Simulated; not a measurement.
C2H5BO can be A, `B1CCO1`, or B, `OC1BC1`.

Calculated with an electronic-structure code (gas phase, PBE0-D4/def2-TZVP geometries, no zero-point term in ΔE). CBS: MP2 limit from def2 TZ/QZ plus the TZ coupled-cluster correction, frozen cores. Functionals use def2-TZVPP. B3LYP here is the variant with VWN-RPA as its local correlation; programs differ in this. Each species was taken in one conformer, which may not be the lowest.

A:

```xyz
9

B     0.9014    0.3964   -0.6792
C    -0.3987    0.6897    0.1686
C    -0.3130   -0.8315    0.3416
O     0.8910   -0.9512   -0.4665
H     1.7192    0.9760   -1.3289
H    -1.2771    1.0499   -0.3682
H    -0.2805    1.2713    1.0836
H    -1.1224   -1.4116   -0.1058
H    -0.1198   -1.1889    1.3549
```

B:

```xyz
9

O     0.6470   -0.4884   -1.5121
C     0.2124   -0.5657   -0.1874
B    -1.1971   -0.1423    0.2116
C    -0.0047    0.6847    0.6837
H     1.5826   -0.2648   -1.5059
H     0.6549   -1.3756    0.3989
H    -2.3682   -0.2038    0.0496
H     0.0188    1.6616    0.1957
H     0.4544    0.6942    1.6659
```

Which is lower in electronic energy at CCSD(T)/CBS, and by how much? (An estimate is asked.)

Computed: A, by 237.0 kJ/mol.

Give E(B) − E(A) in kJ/mol with B2PLYP, CCSD/def2-TZVPP, ωB97M-V, CCSD(T)/def2-TZVPP, B3LYP, PBE0-D4, BLYP-D4. (Estimate.)

The program gave: B2PLYP 236.0, CCSD/def2-TZVPP 239.4, ωB97M-V 232.2, CCSD(T)/def2-TZVPP 241.1, B3LYP 229.6, PBE0-D4 228.4, BLYP-D4 228.8. None reverses the order clearly.

Does the order hold for the free energy at 298.15 K (harmonic terms from PBE0-D4)? (An estimate is asked.)

The program gave: Yes: G(B) − G(A) = +225.1 kJ/mol, for one conformer each.

Largest T1 diagnostic: 0.014.

From BLYP to BHLYP (50 % exact exchange), in def2-TZVPP and without D4, E(B) − E(A) moves by +6.2 kJ/mol. At CCSD(T), def2-SVP lies +17.0 kJ/mol from the extrapolated value and def2-TZVPP +4.2 kJ/mol.

Wall-clock times of runs on species here (9 atoms): BLYP-D4/def2-TZVPP single point (2 runs), 1.9 to 2.4 s each; PBE0-D4/def2-TZVPP single point (2 runs), 2.5 to 2.7 s each; B97M-V/def2-TZVPP single point (2 runs), 8.5 to 9 s each; wB97M-V/def2-TZVPP single point (2 runs), 9 to 10 s each; CCSD(T)/def2-TZVPP single point (2 runs), 49 to 66 s each; PBE0-D4/def2-TZVP vibrational analysis (2 runs), 88 s to 1.7 min each. They ran on 2 to 4 threads of Arm Neoverse V1 (where recorded). Some hosts were shared with other jobs. The program was a development build.
